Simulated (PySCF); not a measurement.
Point groups of optimised structures. The calculation used PBE0-D3(BJ)/def2-SVP geometry optimisation, gas phase (PySCF). The symmetry is that of the one conformer found, every atom within 0.08 Å of its image; none is proved a minimum here.

Problem. What symmetry has `[O:1]=[C:2]([Cl:3])[c:4]1[cH:5][cH:6][cH:7][cH:8][cH:9]1` with O1–C2–C4–C5 180°?

Solution. Cs; asymmetric top; symmetry number 1; 2 operations, which sort the 14 atoms into 14 sets; dipole 3.66 D, in the ab plane, which is the mirror.

Problem. What symmetry has `[O:1]=[c:2]1[cH:3][cH:4][cH:5][cH:6][cH:7][c:8]1[Cl:9]`?

Solution. Cs; asymmetric top; symmetry number 1; 2 operations, which sort the 14 atoms into 14 sets; dipole 4.84 D, in the ab plane, which is the mirror; heavy atoms equivalent by symmetry: none.

Problem. What symmetry has `[BH2:1][O:2][CH2:3][F:4]` with H–B1–O2–C3 180° and 0°, B1–O2–C3–F4 1°?

Solution. Cs; asymmetric top; symmetry number 1; 2 operations, which sort the 8 atoms into 7 sets; dipole 1.65 D, in the ab plane, which is the mirror; A, B, C = 18692, 6389, 4915 MHz.

Problem. `[PH3+:1][SiH2:2][Cl:3]` (charge +1): symmetry, top, dipole?

Solution. Cs; near-prolate asymmetric top; symmetry number 1; 2 operations, which sort the 8 atoms into 6 sets; dipole about the centre of mass 5.82 D, in the ab plane, which is the mirror; heavy atoms equivalent by symmetry: none.

Problem. What symmetry has `c1cnsc1` (isothiazole)?

Solution. Cs; asymmetric top; symmetry number 1; 2 operations, which sort the 8 atoms into 8 sets; dipole 2.44 D, in the ab plane, which is the mirror.

Problem. Point group, rotor type and polarity of `[F][W]([F])([F])([F])([F])[F]`?

Solution. Oh; spherical top; symmetry number 24; 48 operations, which sort the 7 atoms into 2 sets; dipole forbidden by symmetry (computed 0.02 D).

Timing: 6 timed runs behind this (PBE0-D3(BJ)/def2-SVP geometry optimisation; inputs of 7 to 14 atoms) needed 11 s to 2.8 min of wall time each (median 50 s), on one thread of various AMD EPYC, Arm Neoverse and Intel Xeon processors (where recorded). Some hosts were shared with other jobs, which can slow a run.
